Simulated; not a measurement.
hexafluorobenzene anion (C₆F₆), SMILES c1(F)c(F)c(c(c(c1F)F)F)F (connectivity only; charge and spin as stated), charge -1, multiplicity 2. Atoms are numbered in the order given.

```xyz
12

F      0.0880     2.7505    -0.2103
C      0.0404     1.3883    -0.0366
C     -1.1738     0.7424    -0.0367
F     -2.3301     1.4642    -0.2103
C     -1.2466    -0.6632    -0.0208
F     -2.3847    -1.2686     0.5110
C     -0.0404    -1.3883    -0.0366
F     -0.0880    -2.7505    -0.2103
C      1.1738    -0.7424    -0.0367
F      2.3301    -1.4642    -0.2103
C      1.2466     0.6632    -0.0208
F      2.3847     1.2686     0.5110
```
Charge -1, spin multiplicity 2.

Geometry: B3LYP-D3(BJ)/def2-SVPD. The spin state was assumed, not searched.

Two levels are set side by side: PBE-D3(BJ)/def2-SVPD and B3LYP-D3(BJ)/def2-SVPD. Each level has its own optimised geometry; the coordinates shown are those of the second. Differences are taken from unrounded values.

| quantity | B3LYP-D3(BJ) | PBE-D3(BJ) | PBE-D3(BJ) minus B3LYP-D3(BJ) |
|---|---|---|---|
| mean bond length (Å) | 1.389 | 1.398 | 0.009 |
| bond F1–C2 (Å) | 1.374 | 1.390 | 0.016 |
| bond C2–C3 (Å) | 1.375 | 1.386 | 0.011 |
| bond C2–C11 (Å) | 1.408 | 1.407 | 0.000 |
| bond C3–F4 (Å) | 1.374 | 1.390 | 0.016 |
| bond C3–C5 (Å) | 1.408 | 1.407 | 0.000 |
| bond C5–F6 (Å) | 1.394 | 1.404 | 0.010 |
| bond C5–C7 (Å) | 1.408 | 1.407 | 0.000 |
| bond C7–F8 (Å) | 1.374 | 1.390 | 0.016 |
| bond C7–C9 (Å) | 1.375 | 1.386 | 0.011 |
| bond C9–F10 (Å) | 1.374 | 1.390 | 0.016 |
| bond C9–C11 (Å) | 1.408 | 1.407 | 0.000 |
| bond C11–F12 (Å) | 1.394 | 1.404 | 0.010 |

GGA bonds tend to be longer and softer than those of functionals with exact exchange. Differences between two approximate levels are no errors against the true value.
